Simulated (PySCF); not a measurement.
# [Ce(CN)3]+ at several levels of theory

Computed with PySCF 2.14.0 (density fitting, no spin-orbit coupling) at the geometry relaxed with PBE0:

```xyz
7
[Ce(CN)3]+ (singlet)
Ce    0.0000    0.0000   -0.7629
C     2.1139    0.0000    0.0557
N     3.1952    0.0000    0.5027
C    -1.0570    1.8307    0.0557
N    -1.5976    2.7671    0.5027
C    -1.0569   -1.8307    0.0557
N    -1.5976   -2.7672    0.5027
```

| level | basis | state | HOMO (eV) | gap (eV) | charge on Ce1 (e) | population of f-type functions on Ce1 (polarisation alone where 4f lies in the core) | dipole about the centre of mass (D) | largest force component (eV/Å) |
| --- | --- | --- | --- | --- | --- | --- | --- | --- |
| PBE0 | Ce lcecp-2-SVP with ECP46, C def2-SVP, N def2-SVP | singlet | – | – | 1.90 | 0.08 | 6.35 | 0.02 |
| PBE | the same | singlet | – | – | 1.68 | 0.07 | 5.81 | 1.64 |
| M06-L | the same | singlet | – | – | 1.97 | 0.07 | 6.39 | 0.69 |

In the lcecp rows the 4f levels are missing from HOMO and gap, and the state counts the valence alone.

Charges are Mulliken's, which hang on the basis. The relaxation used the grid (50, 194), these runs (75, 302) or, all-electron (x2c bases, spin-free X2C Hamiltonian), (99, 590).

Problem. What does PBE0 with Ce lcecp-2-TZVP with ECP46, C def2-TZVP, N def2-TZVP give here?

Solution. state singlet, charge on Ce1 (e) 2.07, population of f-type functions on Ce1 (polarisation alone where 4f lies in the core) 0.07, dipole about the centre of mass (D) 6.43, largest force component (eV/Å) 0.82. Time: 14 s on 2 threads of AMD EPYC 9B45 (Zen 5), on a shared host, from free ions and atoms.
